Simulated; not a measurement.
Computed with an electronic-structure code.

Basis-set series for C5H5F3 (`FC1=CCCC1(F)F`). The species carries charge 0 and has multiplicity 1. The structure was optimised at the PBE0-D4/def2-TZVP level.

```csv
functional,basis,functions,energy (Eh),HOMO (eV),LUMO (eV)
PBE0-D4,def2-SVP,137,-492.17731,-7.73,-0.01
PBE0-D4,def2-QZVPP,606,-492.77758,-7.82,-0.23
ωB97M-V,def2-SVP,137,-492.51831,-9.96,2.24
ωB97M-V,def2-QZVPP,606,-493.13356,-10.07,1.75
```

Problem. Give the rows for def2-TZVPP. (Best estimate.)

Solution. The calculation gave: 
| functional | basis | functions | energy (Eh) | HOMO (eV) | LUMO (eV) |
| --- | --- | --- | --- | --- | --- |
| PBE0-D4 | def2-TZVPP | 318 | -492.75232 | -7.79 | -0.16 |
| ωB97M-V | def2-TZVPP | 318 | -493.10974 | -10.03 | 2.01 |

Positive LUMOs are unbound and depend on the basis.

Wall times of runs on this molecule (13 atoms): PBE0-D4/def2-SVP single point, 1.8 s; PBE0-D4/def2-TZVP vibrational analysis, 5.9 min. They ran on 4 threads of Arm Neoverse V2. The hosts were shared with other jobs. The program was a development build.
